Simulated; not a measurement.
Gas-phase electronic energies from the program, PBE0-D4/def2-TZVP geometries. CBS: MP2 limit from def2 TZ/QZ plus the TZ coupled-cluster correction, frozen cores. This one scheme is used for every species. Functionals use def2-TZVPP. B3LYP here is the variant with VWN-RPA as its local correlation; programs differ in this. For Se outer-core shells are correlated without core-valence functions, which leaves a few kJ/mol of doubt a bond. Scalar relativity is left out up to krypton. One conformer a species, not always the lowest.

Consider the formal exchange of groups at the Se–B bond: `B[Se]CF` + `BC` → `CB[Se]CF` + BH₃.

(1) Is it downhill or uphill in electronic energy at CCSD(T)/CBS, and by how much? (Estimate.)

(2) What do these levels give: PBE-D4, B3LYP-D4, B3LYP, CCSD/def2-TZVPP, CCSD(T)/def2-TZVPP, MP2/CBS(def2)? (Estimate.)

Largest T1 diagnostic among the species: 0.013.

## Answers

(1) The calculation gave: Uphill: ΔE = +3.7 kJ/mol.

(2) The calculation gave: PBE-D4 8.8, B3LYP-D4 5.4, B3LYP 9.1, CCSD/def2-TZVPP 3.3, CCSD(T)/def2-TZVPP 3.4, MP2/CBS(def2) 1.4 kJ/mol.

The D4 term adds −3.7 kJ/mol with B3LYP and −2.1 kJ/mol with PBE0; it sums over pairs of atoms, weighted by their polarisabilities, and B3LYP, whose exchange is more repulsive, gets the larger term.

Wall times of runs on species here (4 to 11 atoms): PBE-D4/def2-TZVPP single point (4 runs), 0.65 to 3.5 s each; CCSD(T)/def2-TZVPP single point (4 runs), 0.85 s to 5.4 min each. They ran on 2 to 4 threads of Arm Neoverse V1 (where recorded). Some hosts were shared with other jobs. The program was a development build.
